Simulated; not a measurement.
All-electron atom: Am+ in [Rn] 5f7 7s1.

All-electron calculation, non-relativistic Kohn-Sham, PBE, spin-polarised, spherical densities, point nucleus; open shells are filled with parallel spins first (spin-orbit coupling, left out, can overturn this in heavy ions); relativity is left out, which matters for an element this heavy. Program: a radial shooting solver on a logarithmic mesh with Libxc functionals.

Energy parts (eV):
part                       energy
total                  -753759.27
kinetic                 753612.78
electron-nucleus      -1787939.71
Hartree                 293061.40
exchange-correlation    -12493.73

Orbitals (lengths in bohr, moments of r in powers of bohr):
orbital  occ.  eigenvalue (eV)   <1/r>      <r^2>
1s up       1        -107385.5   94.44  0.0003383
1s down     1        -107385.5   94.44  0.0003383
2s up       1        -18746.97   22.42   0.005182
2s down     1        -18746.90   22.42   0.005182
2p up       3        -18157.95   22.47   0.003801
2p down     3        -18157.91   22.47   0.003801
3s up       1        -4774.353   8.855    0.03107
3s down     1        -4773.280   8.855    0.03107
3p up       3        -4484.201   8.822    0.02830
3p down     3        -4483.217   8.822    0.02830
3d up       5        -3942.098   8.777    0.02134
3d down     5        -3941.380   8.777    0.02134
4s up       1        -1224.619   4.036     0.1381
4s down     1        -1224.225   4.036     0.1381
4p up       3        -1089.179   3.961     0.1382
4p down     3        -1088.756   3.961     0.1381
4d up       5        -836.2756   3.815     0.1360
4d down     5        -835.7586   3.815     0.1359
4f up       7        -484.7382   3.591     0.1256
4f down     7        -483.9079   3.591     0.1255
5s up       1        -270.1091   1.887     0.5766
5s down     1        -266.4107   1.895     0.5732
5p up       3        -216.7399   1.798     0.6264
5p down     3        -212.8476   1.806     0.6225
5d up       5        -122.9961   1.597     0.7739
5d down     5        -118.7320   1.605     0.7696
6s up       1         -42.5490  0.7957      2.930
6s down     1         -39.5746  0.7773      3.044
6p up       3         -27.9042  0.6998      3.767
6p down     3         -25.5150  0.6792      3.956
5f up       7         -16.4359   1.113      1.715
5f down     0         -12.2621   1.090      1.881
7s up       1          -7.9478  0.2887      20.40

The highest occupied level is 7s up at -7.948 eV. The configuration is held as typed, so some empty levels lie below it. The density falls to 0.001 e/bohr^3 at r = 4.69 bohr.

The calculation behind this took 0.45 s of wall time on one thread (processor not recorded).
